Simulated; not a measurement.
All-electron atom: Np III in [Rn] 5f4 7p1 (not the ground configuration).

Method: scalar-relativistic Kohn-Sham, PBE, spin-polarised, spherical densities, finite nucleus; open shells are filled with parallel spins first (spin-orbit coupling, left out, can overturn this in heavy ions); Fermi nuclear charge, rms radius 5.7436 fm; computed with a radial shooting solver on a logarithmic mesh with Libxc functionals.

Energy parts (hartree):
part                       energy
total                 -28747.5304
kinetic                33914.7340
electron-nucleus      -72809.5274
Hartree                10627.8320
exchange-correlation    -480.5690

Orbitals (lengths in bohr, moments of r in powers of bohr):
orbital	occ.	eigenvalue (hartree)	<r^4>	<r^2>
1s up	1	-4374.668	1.850e-07	0.0002540
1s down	1	-4374.667	1.850e-07	0.0002540
2s up	1	-821.9663	0.00002520	0.003789
2s down	1	-821.9660	0.00002520	0.003789
2p up	3	-680.9255	0.00002316	0.003405
2p down	3	-680.9251	0.00002316	0.003405
3s up	1	-208.7719	0.0008881	0.02426
3s down	1	-208.7577	0.0008880	0.02426
3p up	3	-169.6997	0.001067	0.02611
3p down	3	-169.6848	0.001067	0.02611
3d up	5	-136.2382	0.0008248	0.02176
3d down	5	-136.2266	0.0008246	0.02176
4s up	1	-54.02039	0.01785	0.1117
4s down	1	-54.01100	0.01785	0.1118
4p up	3	-41.25351	0.02489	0.1307
4p down	3	-41.24573	0.02489	0.1307
4d up	5	-28.55923	0.03121	0.1425
4d down	5	-28.55071	0.03118	0.1425
4f up	7	-15.17768	0.03541	0.1411
4f down	7	-15.16399	0.03532	0.1410
5s up	1	-12.56805	0.3191	0.4774
5s down	1	-12.52087	0.3167	0.4757
5p up	3	-8.60611	0.5277	0.6082
5p down	3	-8.54283	0.5227	0.6053
5d up	5	-4.47303	1.078	0.8451
5d down	5	-4.39263	1.069	0.8407
6s up	1	-2.46436	7.404	2.280
6s down	1	-2.37741	7.608	2.307
6p up	3	-1.49768	17.13	3.415
6p down	3	-1.42837	17.91	3.486
5f up	4	-0.78262	10.04	2.211
5f down	0	-0.69682	11.30	2.313
7p up	1	-0.43908	577.1	20.30

The highest occupied level is 7p up at -11.948 eV. The configuration is held as typed, so some empty levels lie below it. The density falls to 0.001 e/bohr^3 at r = 4.74 bohr. Spin moment in Bohr magnetons: 5. The electron density at the nucleus is 7.466e+06 e/bohr^3 (large components only). Summed over all electrons, <r^2> = 72.32 bohr^2, which gives a Langevin (diamagnetic) susceptibility term of -57.3 x 10^-6 cm^3/mol.

The calculation behind this took 0.28 s of wall time on one thread (processor not recorded).
